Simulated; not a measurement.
Species: Po2+. Configuration: [Hg] 6p1.5 6d0.5 (fractional occupations, a model configuration). All-electron calculation, scalar-relativistic Kohn-Sham, exchange-only r2SCAN, spin-polarised, spherical densities, finite nucleus; open shells are filled with parallel spins first (spin-orbit coupling, left out, can overturn this in heavy ions); meta-GGA in the generalised Kohn-Sham scheme; Fermi nuclear charge, rms radius 5.5628 fm. Program: a radial shooting solver on a logarithmic mesh with Libxc functionals.

Unscreened Slater integrals over Kohn-Sham orbitals (eV). They are taken over the spin-up orbitals.

| integral | value |
|---|---|
| F0(6d,6d) | 6.2954 |
| F2(6d,6d) | 3.3717 |
| F4(6d,6d) | 2.2527 |
| F0(6d,6p) | 7.3981 |
| F2(6d,6p) | 3.3527 |
| G1(6d,6p) | 3.3889 |
| G3(6d,6p) | 2.1399 |
| F0(6d,6s) | 7.6903 |
| G2(6d,6s) | 1.5252 |
| F0(6d,5d) | 8.1100 |
| F2(6d,5d) | 1.5727 |
| F4(6d,5d) | 0.65092 |
| G0(6d,5d) | 0.33182 |
| G2(6d,5d) | 0.41738 |
| G4(6d,5d) | 0.34424 |
| F0(6p,6p) | 9.8863 |
| F2(6p,6p) | 5.4237 |
| F0(6p,6s) | 10.826 |
| G1(6p,6s) | 6.7990 |
| F0(6p,5d) | 12.103 |
| F2(6p,5d) | 3.8802 |
| G1(6p,5d) | 1.4165 |
| G3(6p,5d) | 1.2373 |
| F0(6s,6s) | 12.253 |
| F0(6s,5d) | 14.505 |
| G2(6s,5d) | 2.8470 |
| F0(5d,5d) | 20.985 |
| F2(5d,5d) | 11.020 |
| F4(5d,5d) | 7.3943 |

Derived for the open shells (J is the average intra-shell exchange parameter used in DFT+U). 6p: J = F2/5 = 1.085 eV. 6d: Racah B = F2/49 - 5 F4/441 = 0.04327 eV, C = 35 F4/441 = 0.1788 eV, C/B = 4.13, F4/F2 = 0.668, J = (F2 + F4)/14 = 0.4017 eV.

Run time: the calculation behind this took 0.33 s on one thread (processor not recorded).
